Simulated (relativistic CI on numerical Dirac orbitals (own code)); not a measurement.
One change at a time: Cf XLVII

Base calculation: Dirac-Coulomb-Breit CI, KLI orbitals optimised for each configuration, model QED, unscaled Slater integrals.

Configurations in the expansion (outside the closed core [Ar] 3d10): 4s²4p⁶4d¹⁰4f⁶, 4s²4p⁶4d⁹4f⁷, 4s²4p⁶4d¹⁰4f⁵5s, 4s²4p⁵4d¹⁰4f⁷, 4s²4p⁶4d¹⁰4f⁵5p, 4s²4p⁶4d¹⁰4f⁴5s², 4s²4p⁶4d¹⁰4f⁴5s5p, 4p⁶4d¹⁰4f⁸, 4s²4p⁶4d¹⁰4f⁵6p. Levels of other configurations are missing.

Variants: (1) P86 correlation estimate; (2) configuration mixing switched off. Shifts of the energy above 4s²4p⁶4d¹⁰4f⁶ ³P0, in cm⁻¹, for the lowest level and the first level of each name with at least 55 % of one term (blank where a level changes its place among those of its configuration and J or its character, or is not in the variant):

```json
{"Level": "4s²4p⁶4d¹⁰4f⁶ ³P0", "Base": "0", "Δ(1)": "0", "Δ(2)": "0"}
{"Level": "4s²4p⁶4d¹⁰4f⁶ ⁷F0", "Base": "267856", "Δ(1)": "0", "Δ(2)": "-226"}
{"Level": "4s²4p⁶4d¹⁰4f⁶ ⁵D0", "Base": "421412", "Δ(1)": "0", "Δ(2)": "+1024"}
{"Level": "4s²4p⁶4d¹⁰4f⁶ ³O11", "Base": "504219", "Δ(1)": "-1", "Δ(2)": "-1719"}
```

At this charge energies of transitions that change n are usually good to better than 1 %, and those within a shell (Δn = 0) to a few per cent.

Ionisation energy from the two ground configurations alone: base 2372.99 eV; P86 correlation estimate 2375.27 eV. The NIST ASD value (theoretical) is 2320 eV. The gap of more than 2 % comes from missing correlation, or from a tabulated value that is itself an estimate.

LS names give the leading component of a level, which can be under half, so a name can repeat, a term be missing and a line seem to break the LS rules.

Cost: 3 timed runs behind this needed 18 s of wall time each, on one thread (processor not recorded).
